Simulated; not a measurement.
Reactions of CH₇BOSSi (`BS[SiH2]OC`).

Calculated with an electronic-structure code (gas phase, PBE0-D4/def2-TZVP geometries, no zero-point term in ΔE). CCSD(T)/CBS is the MP2 limit (def2-TZVPP, def2-QZVPP) plus CCSD(T) − MP2 in def2-TZVPP, frozen cores. This one scheme is used for every species. DFT in def2-TZVPP. Open shells (•) are unrestricted, without spin–orbit coupling. One conformer a species, not always the lowest.

| reaction | PBE0-D4 (eV) | MP2/CBS(def2) (eV) | HF/CBS(def2) (eV) |
| --- | --- | --- | --- |
| `BS[SiH2]OC` + `BC` → `BS[SiH2]BC` + CH₃OH | 1.03 | 1.26 | 1.45 |
| `BS[SiH2]OC` + tetrahydrofuran → `BS[SiH3]` + `COC1CCCO1` | 1.16 | 1.31 | 1.31 |
| `BS[SiH2]OC` + silanol → `CO[SiH2][SiH2]O` + `BS` | 0.66 | 0.88 | 0.85 |
| `BS[SiH2]OC` → `[BH2]`• + `CO[SiH2][S]`• | 4.92 | 5.16 | 3.54 |
| `BS[SiH2]OC` + H₂ → `BS[SiH3]` + CH₃OH | 0.77 | 0.94 | 0.73 |
| `BS[SiH2]OC` + `[AlH2][SiH3]` → `CO[SiH2][SiH3]` + `B[S][AlH2]` | -0.33 | -0.38 | -0.41 |

(1) Give the CCSD(T)/CBS values in the same order. (An estimate is asked.)

Largest T1 diagnostic: 0.015, for `BS`.

Answers

(1) The program gave: 1.18, 1.23, 0.77, 4.98, 0.86, -0.36 eV.

Wall times of runs on species here: PBE0-D4/def2-TZVP vibrational analysis (14 runs), 0.15 s to 5.7 min each. They ran on 2 to 4 threads of various AMD EPYC, Arm Neoverse and Intel Xeon processors (where recorded). Some shared hosts; development build.
